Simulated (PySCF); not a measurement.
H3S (SMILES [SH3+]), charge +1, singlet, at a GFN2-xTB geometry.

The PySCF input:
```python
from pyscf import gto, scf, dft

mol = gto.M(
    atom='''
S     0.105582   -0.001908    0.046136
H    -0.318222    0.997054   -0.765660
H    -0.350826   -0.980451   -0.772822
H    -1.020267    0.013923    0.800299
''',
    basis='6-31g*',
    charge=1,
    spin=0,
    verbose=4,
)

mf = dft.RKS(mol)
mf.xc = 'b3lyp'
mf.kernel()
```

### Question
What does this run give for the nuclear repulsion energy, HOMO-LUMO gap, HOMO energy, number of basis functions, Mulliken (on the basis functions themselves) charges in atom order?

### Answer

```
Property                                                                                         Value
------------------------------------------------------------------  ----------------------------------
nuclear repulsion energy                                                                    19.5458 Eh
HOMO-LUMO gap                                                                                 10.72 eV
HOMO energy                                                                                  -17.96 eV
number of basis functions                                                                           24
Mulliken (on the basis functions themselves) charges in atom order  S1 0.18, H2 0.27, H3 0.27, H4 0.27
```
